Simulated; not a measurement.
Consider the redistribution: `[F][Al]([Cl])[SeH]` + `[SiH3]C1=NCO1` → `[SeH]C1=NCO1` + `[F][Al]([SiH3])[Cl]`.

Computed with an electronic-structure code on PBE0-D4/def2-TZVP structures; ΔE is electronic, products minus reactants. CCSD(T)/CBS is the MP2 limit (def2-TZVPP, def2-QZVPP) plus CCSD(T) − MP2 in def2-TZVPP, frozen cores. Functionals use def2-TZVPP. B3LYP here is the variant with VWN-RPA as its local correlation; programs differ in this. For Se outer-core shells are correlated without core-valence functions, which leaves a few kJ/mol of doubt a bond. Scalar relativity is left out up to krypton. Each species was taken in one conformer, which may not be the lowest.

```
             level  ΔE (kJ/mol)  difference from CCSD(T)/CBS
         r2SCAN-D4        126.5                         -9.6
           ωB97X-V        127.1                         -9.0
           ωB97M-V        134.8                         -1.3
            B2PLYP        130.9                         -5.2
               PBE        111.5                        -24.6
              PBE0        119.7                        -16.4
             B3LYP        126.3                         -9.8
     HF/def2-TZVPP        145.3                          9.2
    MP2/def2-TZVPP        135.0                         -1.1
SCS-MP2/def2-TZVPP        134.8                         -1.3
   CCSD/def2-TZVPP        132.1                         -4.0
     HF/def2-QZVPP        145.7                          9.6
SCS-MP2/def2-QZVPP        138.6                          2.5
      HF/CBS(def2)        145.8                          9.7
     MP2/CBS(def2)        141.5                          5.4
    CCSD/CBS(def2)        138.6                          2.5
       CCSD(T)/CBS        136.1                            0
```

Largest T1 diagnostic among the species: 0.015.

In def2-TZVPP, CCSD(T) changes the Hartree–Fock value by −15.7 kJ/mol (the triples alone add −2.5 kJ/mol) and MP2 changes it by −10.3 kJ/mol. From PBE to PBE0 (25 % exact exchange), in def2-TZVPP and without D4, ΔE moves by +8.2 kJ/mol.

CCSD(T)/CBS has its own doubt, a few kJ/mol and more with outer-core shells, so smaller differences from it don't rank the levels.

Wall-clock times of runs on species here (5 to 10 atoms): PBE0-D4/def2-TZVPP single point (4 runs), 2.2 to 4.5 s each on 2 to 4 threads; B97M-V/def2-TZVPP single point (2 runs), 4.8 to 11 s each on 2 threads; wB97X-V/def2-TZVPP single point (4 runs), 6 to 15 s each on 2 to 4 threads; MP2/def2-QZVPP single point (4 runs), 12 to 18 s each on 2 to 4 threads; PBE0-D4/def2-TZVP relaxation (4 runs), 16 to 29 s each on 2 to 4 threads; CCSD(T)/def2-TZVPP single point (4 runs), 23 s to 2.2 min each on 2 to 4 threads. They ran on Arm Neoverse V1 or Arm Neoverse V2 (where recorded). Some hosts were shared, and the program was a development build.
